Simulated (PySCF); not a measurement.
Diatomics of Cl with the alkali metals

CCSD(T) with triple-zeta basis sets in PySCF, for the lowest determinant that a PBE0 search found; no spin–orbit coupling. De refers to high-spin ground-configuration atoms.

```
 M                   basis  reference, frozen orbitals  state (unpaired electrons)  Re (Å)  ωe (cm⁻¹)  De (eV)
Na              def2-TZVPP                      RHF, 6      singlet (closed shell)   2.360        365     4.00
 K              def2-TZVPP                     RHF, 10      singlet (closed shell)   2.713        277     4.08
Rb            x2c-TZVPPall                     RHF, 14      singlet (closed shell)   2.781        240     4.17
Cs              def2-TZVPP                      RHF, 5      singlet (closed shell)   2.950        207     4.16
Fr  cc-pVTZ-X2C/cc-pVTZ-DK                     RHF, 39      singlet (closed shell)   2.989        201     4.11
```

The shortest bond is that of NaCl (2.360 Å), the longest that of FrCl (2.989 Å).

The rows differ in basis set, which adds steps of its own.

Down a group the atoms grow and get heavier, so bonds lengthen and wavenumbers fall; this series shows no clear exception.

Correlated steps freeze the inner cores (5 to 39 orbitals); shallow outer-core shells are correlated. Spin–orbit coupling is left out, which matters for elements this heavy, above all for dissociation energies. Where the molecule has an RHF reference, its open-shell atoms are computed with UHF.
